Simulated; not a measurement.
Isomers of CH$_{10}$BNSi$_{2}$, relaxed with PBE0-D4/def2-TZVP; electronic energies, one conformer each and not always the lowest. Functionals use def2-TZVPP; CBS adds triple-zeta CCSD(T) − MP2 to the MP2 limit of def2-TZVPP and def2-QZVPP.

Problem. Order them by energy at frozen-core CCSD(T)/CBS, lowest first. (Estimate.)
A. `CBN([SiH3])[SiH3]`
B. `CN([SiH3])B[SiH3]`
C. `BN([SiH3])[SiH2]C`
D. `BN(C)[SiH2][SiH3]`

Solution. C (0.0 kcal/mol), A (1.9 kcal/mol), D (29.2 kcal/mol), B (34.3 kcal/mol).

Problem. How do HF/CBS(def2), B3LYP, B2PLYP, PBE0-D4 place them (kcal/mol, against `BN([SiH3])[SiH2]C`)? (Best estimate.)

Solution. The calculation gave: 
| isomer | HF/CBS(def2) | B3LYP | B2PLYP | PBE0-D4 |
| --- | --- | --- | --- | --- |
| `CN([SiH3])B[SiH3]` | 38.0 | 32.8 | 34.2 | 31.2 |
| `BN(C)[SiH2][SiH3]` | 32.5 | 27.4 | 29.0 | 25.4 |
| `CBN([SiH3])[SiH3]` | 2.0 | 1.5 | 1.7 | 1.2 |

B3LYP here is the variant with VWN-RPA as its local correlation; programs differ in this.

Wall times of runs on species here: PBE0-D4/def2-TZVP vibrational analysis (3 runs), 90 s to 4.5 min each. They ran on 2 to 4 threads of AMD EPYC 7R13 or Arm Neoverse V1, plus one NVIDIA H100 GPU for 2 of the runs. Shared hosts and GPUs; development build.
